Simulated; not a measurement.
Results of a calculation; reference values are marked as such.
Q: Pu XLV, configuration [Kr] 4d10 4f4. Level of theory: Dirac Kohn-Sham, BLYP, spin-unpolarised, spherical densities, finite nucleus; open shells fill j = l - 1/2 first; Fermi nuclear charge, rms radius 5.8948 fm (a radial shooting solver on a logarithmic mesh with Libxc functionals). Some entries of the table are withheld. Estimate them.

| orbital | occ. | eigenvalue (eV) | <r> (bohr) |
|---|---|---|---|
| 1s1/2 | 2 | -123780.9 | 0.01323 |
| 2s1/2 | 2 | -24845.39 | 0.05469 |
| 2p1/2 | 2 | -24070.66 | 0.04412 |
| 2p3/2 | 4 | -19807.60 | 0.05462 |
| 3s1/2 | 2 | -7700.994 | 0.1419 |
| 3p1/2 | 2 | (1) | 0.1330 |
| 3p3/2 | 4 | (2) | 0.1514 |
| 3d3/2 | 4 | -5783.380 | (3) |
| 3d5/2 | 6 | -5582.669 | (4) |
| 4s1/2 | 2 | -3214.631 | 0.2956 |
| 4p1/2 | 2 | -3053.295 | 0.2916 |
| 4p3/2 | 4 | -2753.869 | 0.3219 |
| 4d3/2 | 4 | -2499.531 | 0.3115 |
| 4d5/2 | 6 | -2441.017 | 0.3198 |
| 4f5/2 | 4 | -2126.157 | 0.2930 |
| 4f7/2 | 0 | -2108.699 | 0.2967 |

A: 
(1) 3p1/2 eigenvalue (eV): -7345.768
(2) 3p3/2 eigenvalue (eV): -6346.840
(3) 3d3/2 <r> (bohr): 0.1304
(4) 3d5/2 <r> (bohr): 0.1358

Timing: the calculation behind this needed 0.12 s of wall time on one thread (processor not recorded).
